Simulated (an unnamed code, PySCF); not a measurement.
In(H)2(nPr) (C₃H₉In), SMILES CC[CH2][InH2].

The structure is a stationary point at PBE-D3(BJ)/def2-SVP. The structure was generated by enumeration; whether it is a known compound was not checked. The def2 effective core potentials stand for the cores of In; spin–orbit coupling is left out. One conformer was computed; it need not be the lowest.

Vertical ionisation energy (IE) and electron affinity (EA) in eV. Rows of orbital energies are one-electron estimates. Where ΔSCF, EOM or ADC give a negative EA the extra electron is unbound and the value depends on the basis.

```tsv
level	IE	EA
−ε(HOMO), −ε(LUMO), r2SCAN/def2-TZVP (PySCF)	6.19	1.99
−ε(HOMO), −ε(LUMO), PBE/def2-TZVP (PySCF)	5.99	2.30
ΔSCF, CAM-B3LYP/def2-SVPD (unnamed code), final states of multiplicity 2 and 2	9.15	0.04
ΔSCF, PBE/def2-SVPD (unnamed code), final states of multiplicity 2 and 2	8.83	0.09
```

**Question.** What vertical singlet–triplet gap does ΔSCF give with CAM-B3LYP/def2-SVPD (unnamed code) and with PBE/def2-SVPD (unnamed code)? (Estimate from the structure and the level; the computed values follow.)

**Answer.** 4.15 and 3.81 eV (triplet above singlet where positive).
